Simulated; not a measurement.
Ta4+, 69 electrons, occupied as [Kr] 4d10 4f14 5s1.75 5p6 5d1 6p0.25 (fractional occupations, a model configuration).

All-electron calculation, scalar-relativistic Kohn-Sham, PBE, spin-polarised, spherical densities, finite nucleus; open shells are filled with parallel spins first (spin-orbit coupling, left out, can overturn this in heavy ions); Fermi nuclear charge, rms radius 5.3507 fm. Program: a radial shooting solver on a logarithmic mesh with Libxc functionals.

Energy parts (eV):
| part | energy |
|---|---|
| total | -424456.39 |
| kinetic | 466208.02 |
| electron-nucleus | -1045081.36 |
| Hartree | 162954.52 |
| exchange-correlation | -8537.57 |

Orbitals (lengths in bohr, moments of r in powers of bohr):
orbital	occ.	eigenvalue (eV)	<r^4>
1s up	1	-67391.92	6.207e-07
1s down	1	-67391.88	6.207e-07
2s up	1	-11616.69	0.00009386
2s down	1	-11616.61	0.00009386
2p up	3	-10188.03	0.00007326
2p down	3	-10187.96	0.00007326
3s up	1	-2695.662	0.003464
3s down	1	-2695.628	0.003464
3p up	3	-2270.535	0.003713
3p down	3	-2270.498	0.003713
3d up	5	-1773.897	0.002875
3d down	5	-1773.840	0.002875
4s up	1	-585.2571	0.08205
4s down	1	-585.1712	0.08203
4p up	3	-445.7774	0.1094
4p down	3	-445.6897	0.1093
4d up	5	-267.0592	0.1632
4d down	5	-266.9446	0.1628
5s up	1	-117.3684	2.577
5s down	0.75	-116.4901	2.553
5p up	3	-82.9923	4.754
5p down	3	-81.9387	4.715
4f up	7	-69.4718	0.6131
4f down	7	-69.2214	0.5963
5d up	1	-43.0822	17.92
5d down	0	-41.8653	17.79
6s up	0	-38.0195	68.48
6s down	0	-36.8542	66.43
6p up	0.25	-29.6315	132.3
6d up	0	-19.4504	426.2
5f up	0	-17.8803	272.8

The highest occupied level is 6p up at -29.631 eV. The configuration is held as typed, so some empty levels lie below it. The density falls to 0.001 e/bohr^3 at r = 3.37 bohr. The electron density at the nucleus is 1.394e+06 e/bohr^3 (large components only). The spin density at the nucleus is 185.2 e/bohr^3 (1s 0.5, 2s -0.2, 3s 0.2, 4s 0.4, 5s 184.2). Summed over all electrons, <r^2> = 31.94 bohr^2, which gives a Langevin (diamagnetic) susceptibility term of -25.3 x 10^-6 cm^3/mol. Spin moment in Bohr magnetons: 1.5.

Run time: the calculation behind this took 0.34 s on one thread (processor not recorded).
